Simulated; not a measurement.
A set of 12 reactions (hydrogenolysis), with CCSD(T)/CBS values in kJ/mol:

| reaction | ΔE |
| --- | --- |
| `C[SiH](S)N[SiH3]` + H₂ → `C[SiH2]N[SiH3]` + H₂S | 53.6 |
| `CO[SiH](F)O[SiH2]F` + H₂ → `F[SiH2]O[SiH2]F` + CH₃OH | 104.7 |
| `[SiH3][CH2][AlH][SiH2]Cl` + H₂ → `[CH3][AlH][SiH2]Cl` + SiH₄ | -11.4 |
| `CS[SiH2][SiH2]N` + H₂ → `CS[SiH2][SiH3]` + NH₃ | 20.2 |
| `[BH2][GeH]([CH3])[CH3]` + H₂ → `[BH2][GeH2][CH3]` + CH₄ | -38.6 |
| `NB(S)Cl` + H₂ → `SBCl` + NH₃ | 84.9 |
| `[SiH3]C([SiH3])I` + H₂ → `[SiH3]CI` + SiH₄ | -11.7 |
| `[Cl][Ga]([Br])[Br]` + H₂ → `[Br][GaH][Br]` + HCl | 86.6 |
| `[CH3][SnH]1[CH2][O]1` + H₂ → `[CH2]1[O][SnH2]1` + CH₄ | -30.0 |
| `[OH][In]([F])[SH]` + H₂ → `[OH][InH][SH]` + H–F | 33.3 |
| `C=C(C=S)CF` + H₂ → `C=CC=S` + `CF` | -37.6 |
| `CC1=CC1C` + H₂ → `CC1C=C1` + CH₄ | -45.8 |

Calculated with an electronic-structure code (gas phase, PBE0-D4/def2-TZVP geometries, no zero-point term in ΔE). CBS: MP2 limit from def2 TZ/QZ plus the TZ coupled-cluster correction, frozen cores. Small cases extrapolate CCSD(T) itself. Functionals use def2-TZVPP. B3LYP here is the variant with VWN-RPA as its local correlation; programs differ in this. def2 core potentials past Kr. For Br, Ga, Ge, I, In, Sn outer-core shells are correlated without core-valence functions, which leaves a few kJ/mol of doubt a bond. Scalar relativity is left out up to krypton. One conformer a species, not always the lowest. Close contacts that the SMILES don't draw, and that count in the energies: Cl···Al 2.50 Å in `[SiH3][CH2][AlH][SiH2]Cl`.

**Question.** Give the mean, mean absolute and largest difference (level minus CCSD(T)/CBS, kJ/mol) for: PBE-D4, r2SCAN-D4, PBE0-D4, B3LYP-D4, ωB97M-V, B2PLYP, PBE, PBE0, HF/def2-TZVPP, MP2/def2-TZVPP, HF/def2-QZVPP, MP2/def2-QZVPP, HF/CBS(def2), MP2/CBS(def2). (Estimate.)

**Answer.** The program gave:
```tsv
level	mean	mean absolute	largest
PBE-D4	0.6	4.1	-8.7
r2SCAN-D4	2.0	4.7	-10.2
PBE0-D4	-2.3	3.9	-11.7
B3LYP-D4	-2.1	3.9	-14.5
ωB97M-V	-1.1	2.8	-11.4
B2PLYP	-6.5	7.1	-14.3
PBE	-6.3	7.0	-15.0
PBE0	-8.4	8.4	-15.8
HF/def2-TZVPP	-23.0	23.0	-50.9
MP2/def2-TZVPP	4.6	4.8	8.5
HF/def2-QZVPP	-22.9	22.9	-51.0
MP2/def2-QZVPP	6.1	6.1	8.3
HF/CBS(def2)	-22.9	22.9	-51.0
MP2/CBS(def2)	7.2	7.2	10.3
```

The largest T1 diagnostic in the set is 0.019, for `[CH2]1[O][SnH2]1` (customary mark 0.02).

CCSD(T)/CBS is a level of theory with its own doubt, and the functionals carry their triple-zeta basis error, so these figures describe this set and don't rank the functionals.

Wall times of runs on species here (2 to 14 atoms): PBE-D4/def2-TZVPP single point (33 runs), 0.1 to 7 s each on 2 to 4 threads, plus one NVIDIA H100 GPU for 3 of the runs; r2SCAN-D4/def2-TZVPP single point (33 runs), 0.2 to 12 s each on 2 to 4 threads, plus one NVIDIA H100 GPU for 3 of the runs; CCSD(T)/def2-TZVPP single point (33 runs), 0.1 s to 17 min each on 2 to 4 threads, plus one NVIDIA H100 GPU for 7 of the runs; PBE0-D4/def2-TZVP vibrational analysis (21 runs), 0.15 s to 5.8 min each on 2 to 4 threads, plus one NVIDIA H100 GPU for one of the runs. They ran on various AMD EPYC, Arm Neoverse and Intel Xeon processors (where recorded). Some hosts and some GPUs were shared with other jobs. The program was a development build.
